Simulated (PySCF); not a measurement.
C3H7BO2, SMILES CB1OC[C@H]1O.

The structure is a stationary point at B3LYP-D3(BJ)/def2-SVP. The structure was generated by enumeration; whether it is a known compound was not checked. Other conformers were not sampled.

The numbers are results of PySCF with r2SCAN/def2-TZVP, not measurements.

Gas-phase values at a fixed geometry.

* **total energy**: -293.79486 hartree
* **highest occupied level**: -6.46 eV
* **lowest empty level**: -0.64 eV
* **orbital gap**: 5.83 eV
* **dipole moment**: 2.05 D
* **quadrupole, principal values (traceless, Buckingham form, about the centre of nuclear charge)**: -7.27, -0.56, 7.83 D·Å
* **mean static polarisability**: 55.6 bohr³ (8.24 Å³)
* **polarisability, principal values**: 47.1, 54.7, 65.1 bohr³
